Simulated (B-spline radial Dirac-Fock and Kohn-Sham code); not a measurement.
## Anomalous scattering factors of No, 613.6 eV to 6.4039 keV

Method: the dispersion relation over Dirac-Hartree-Slater subshell photoionisation cross sections, with the Kissel-Pratt high-energy constant (isolated atom, no bound-bound lines or fine structure). Computed with an atomic code on a B-spline grid. The forward scattering factor is f₀ + f′ + i f″.

Edges near this range: M1 7650.2 eV, M2 7241.5 eV, M3 5689.0 eV, M4 5036.8 eV, M5 4742.1 eV, N1 2070.2 eV, N2 1875.6 eV, N3 1448.2 eV, N4 1138.6 eV, N5 1063.1 eV, N6 653.8 eV, N7 632.4 eV, O1 482.1 eV.

```tsv
hν (eV)	λ (Å)	f′ (e)	f″ (e)
613.6	20.21	-78.009	8.042
661.1	18.75	-82.959	9.119
1000	12.40	-57.623	47.475
1130	10.97	-51.728	48.060
1150	10.78	-51.209	49.003
1253.6	9.890	-42.621	47.404
1405	8.824	-36.831	42.878
1486.9	8.338	?	?
1548	8.009	-31.745	41.497
2000	6.199	-23.656	31.909
2093	5.924	-22.896	30.795
2700	4.592	-19.525	22.785
2984.4	4.154	-19.226	20.129
3241	3.825	-19.338	18.133
4000	3.100	-21.713	13.756
4001	3.099	-21.719	13.751
4510.9	2.749	-26.990	11.691
4802	2.582	-35.521	24.041
5414.7	2.290	-21.266	28.283
6000	2.066	-15.012	28.201
6140	2.019	-13.686	27.236
6403.9	1.936	-11.886	25.539
```

Q: What are f′ and f″ at Al Kα (taken as 1486.9 eV)?

A: f′ = -34.106 and f″ = 43.157 electrons. By the optical theorem f″ corresponds to a photoabsorption cross section 2 rₑ λ f″ = 2.03e+06 b.
